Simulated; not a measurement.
Ge2C5, relaxed as a singlet with RKS r2SCAN-D4/def2-SVP, starting from the GFN2-xTB geometry. Force threshold 0.02 eV/Å.

The restricted singlet is unstable towards broken spin symmetry in Hartree–Fock (as tested in another run); at r2SCAN-D4/def2-SVP this wasn't settled. The structure comes from a short search, and lower isomers may exist.

Start:

```csv
atom,x (Å),y (Å),z (Å)
Ge1,-1.520,-0.254,-1.721
Ge2,-1.694,-1.325,0.844
C3,0.844,0.015,1.291
C4,0.059,0.651,-1.631
C5,-0.160,-0.700,1.603
C6,0.985,0.885,-0.791
C7,1.485,0.729,0.405
```

Task: Estimate the energy that the relaxation releases and the steps that it takes.

Result: 1.4 kcal/mol, in 7 steps; 17 s on 4 threads of Arm Neoverse V1 on a shared host. No frequencies were taken in this run, so the end may be a saddle point.

Task: Does the start keep its bonding and symmetry?

Result: By distances, no bond broke or formed. The bond that changes most is Ge1–Ge2, from 2.79 to 2.82 Å (atoms count from 1). Point group C2v at the start, C2v at the end, both within 0.05 Å.

Task: Predict the relaxed structure.

Result: 
Cartesian coordinates in Å:
```
Ge -1.515 -0.245 -1.736
Ge -1.690 -1.330 0.861
C 0.821 0.016 1.249
C 0.059 0.664 -1.665
C -0.165 -0.716 1.636
C 0.957 0.857 -0.764
C 1.532 0.753 0.418
```
Bond lengths: 4 × C–C 1.29 to 1.32 Å; 2 × C–Ge 1.82 Å; 1 × Ge–Ge 2.82 Å.
